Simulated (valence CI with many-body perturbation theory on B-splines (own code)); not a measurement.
Values are calculated unless marked as measured or tabulated.
**Level structure of Am⁵⁺**

Method: configuration interaction combined with many-body perturbation theory (CI+MBPT): four valence electrons over a frozen Dirac-Fock core [Rn], a basis of 8 s, 8 p, 9 d, 9 f, 6 g, 3 h, 2 i functions for each j, with the one-electron correlation potential Σ1 (screened to all orders), the two-electron term Σ2, the three-electron term Σ3, Breit, model QED; the open f shell's mean field enters the energy denominators; selected single and double excitations, second order for the rest, scaled by the run's own slope (own B-spline code, finite nucleus).

Against measured spectra of neutral and singly charged lanthanides and actinides this method errs by a few hundred cm⁻¹ within a configuration and by up to about 5,000 between configurations. No measured spectrum was set against this ion. As an estimate, terms of the open shell hold to a few per cent of their energy, and close levels can change places. Core correlation moves these levels by up to 6100 cm⁻¹, and in measured spectra 5 to 20 % of such shifts remained as error; rates that hang on mixing are uncertain with them. Among the levels kept, up to 350 cm⁻¹ of a level comes from second order outside the variational space, and about a tenth of that is noise between levels of different J, which matters for small intervals. Only levels of the ground parity were solved; by the run's estimate the other parity begins above the list, which can be wrong where configurations are misplaced.

Levels 1 to 45 of 66, with energies above the lowest level, (5f5/2^4) J=4. "Leading %" is the weight of the configuration and term that name the level; weights of strongly mixed levels are sums over their largest components and can fall short. In the jj column 3d3/2^4 stands for four electrons in 3d with j = 3/2.

```tsv
No.	Configuration	Term	J	E (cm⁻¹)	Leading %	Second component	g	Leading jj
1	5f4	5I	4	0.0	76	20 % 5f4 3H	0.655	5f5/2^4 (64 %)
2	5f4	5I	5	6241	88	10 % 5f4 3H	0.915	5f5/2^3 5f7/2 (81 %)
3	5f4	5F	2	10653	28	24 % 5f4 3F	0.913	5f5/2^4 (84 %)
4	5f4	5I	6	11290	83	10 % 5f4 3K	1.050	5f5/2^2 5f7/2^2 (53 %)
5	5f4	5F	1	13903	78	19 % 5f4 3D	0.125	5f5/2^3 5f7/2 (89 %)
6	5f4	3G	4	14994	27	13 % 5f4 3F	1.034	5f5/2^3 5f7/2 (62 %)
7	5f4	5I	7	15061	62	25 % 5f4 3K	1.113	5f5/2^3 5f7/2 (46 %)
8	5f4	5F	3	16698	64	16 % 5f4 3G	1.148	5f5/2^3 5f7/2 (83 %)
9	5f4	5G	2	16978	53	17 % 5f4 5F	0.688	5f5/2^3 5f7/2 (84 %)
10	5f4	5S	2	17703	50	22 % 5f4 3P	1.599	5f5/2^3 5f7/2 (64 %)
11	5f4	5I	8	18132	42	33 % 5f4 3K	1.141	5f5/2^3 5f7/2 (53 %)
12	5f4	5G	3	18166	61	17 % 5f4 3G	0.938	5f5/2^3 5f7/2 (94 %)
13	5f4	3K	6	21736	78	12 % 5f4 5I	0.897	5f5/2^2 5f7/2^2 (58 %)
14	5f4	3G	5	21774	30	29 % 5f4 5F	1.209	5f5/2^3 5f7/2 (56 %)
15	5f4	5F	4	22642	64	14 % 5f4 5G	1.242	5f5/2^2 5f7/2^2 (68 %)
16	5f4	3L	7	23385	51	28 % 5f4 5I	0.988	5f5/2^3 5f7/2 (44 %)
17	5f4	3M	8	25513	41	33 % 5f4 5I	1.039	5f5/2^3 5f7/2 (42 %)
18	5f4	5G	4	26122	57	27 % 5f4 3H	1.022	5f5/2^2 5f7/2^2 (82 %)
19	5f4	5D	0	26557	67	30 % 5f4 3P		5f5/2^4 (70 %)
20	5f4	5F	2	26968	24	22 % 5f4 3D	1.185	5f5/2^2 5f7/2^2 (75 %)
21	5f4	3G	3	27585	60	20 % 5f4 5G	0.874	5f5/2^2 5f7/2^2 (87 %)
22	5f4	5F	5	27677	44	34 % 5f4 5G	1.280	5f5/2^2 5f7/2^2 (53 %)
23	5f4	3P	1	28974	47	21 % 5f4 5D	1.129	5f5/2^2 5f7/2^2 (78 %)
24	5f4	1D	2	29552	37	36 % 5f4 3F	1.009	5f5/2^2 5f7/2^2 (67 %)
25	5f4	3I	5	30414	52	20 % 5f4 1H	0.971	5f5/2^2 5f7/2^2 (58 %)
26	5f4	5D	1	30628	64	30 % 5f4 3P	1.438	5f5/2^3 5f7/2 (70 %)
27	5f4	3F	4	30729	44	24 % 5f4 5D	1.222	5f5/2^2 5f7/2^2 (64 %)
28	5f4	3D	3	31154	33	29 % 5f4 5D	1.276	5f5/2^2 5f7/2^2 (78 %)
29	5f4	3H	5	31334	56	28 % 5f4 5G	1.095	5f5/2^2 5f7/2^2 (51 %)
30	5f4	5G	6	31495	67	23 % 5f4 3H	1.265	5f5/2^2 5f7/2^2 (51 %)
31	5f4	3P	0	31802	96			5f5/2^2 5f7/2^2 (93 %)
32	5f4	3L	8	32811	64	26 % 5f4 1L	1.006	5f5/2^2 5f7/2^2 (90 %)
33	5f4	3M	9	33161	62	37 % 5f4 3L	1.048	5f5/2^2 5f7/2^2 (97 %)
34	5f4	3F	2	33200	43	18 % 5f4 5G	0.803	5f5/2^2 5f7/2^2 (88 %)
35	5f4	5D	2	33982	71	9 % 5f4 3P	1.401	5f5/2^2 5f7/2^2 (59 %)
36	5f4	3F	4	34181	39	19 % 5f4 1G	1.110	5f5/2^3 5f7/2 (59 %)
37	5f4	3K	7	34328	50	36 % 5f4 3L	0.986	5f5/2 5f7/2^3 (67 %)
38	5f4	3I	6	34522	53	36 % 5f4 3H	1.082	5f5/2^2 5f7/2^2 (76 %)
39	5f4	3M	8	36110	34	32 % 5f4 3K	1.050	5f5/2^2 5f7/2^2 (41 %)
40	5f4	3I	7	36824	60	26 % 5f4 1K	1.086	5f5/2^2 5f7/2^2 (78 %)
41	5f4	3H	6	37230	56	20 % 5f4 1I	1.113	5f5/2^2 5f7/2^2 (55 %)
42	5f4	5D	3	37336	46	30 % 5f4 3D	1.340	5f5/2^2 5f7/2^2 (57 %)
43	5f4	3G	4	37498	57	12 % 5f4 3F	1.076	5f5/2 5f7/2^3 (57 %)
44	5f4	3F	3	39614	70	14 % 5f4 3G	1.056	5f5/2 5f7/2^3 (50 %)
45	5f4	3M	10	39694	81	18 % 5f4 1N	1.081	5f5/2^2 5f7/2^2 (71 %)
```

Where two levels of one J and parity lie close, their mixing, g and order are uncertain.

The ionisation energy to 5f3 4I°_9/2 of the next ion comes out as 70.074 eV (NIST: 67.9 ± 2 eV (theoretical)). All 66 levels together are meant to be complete up to 48961 cm⁻¹.

Time and hardware: the run behind this took 10 min of wall time on one thread of Intel Xeon at 2.3 GHz. The host was shared, so the time is rough.
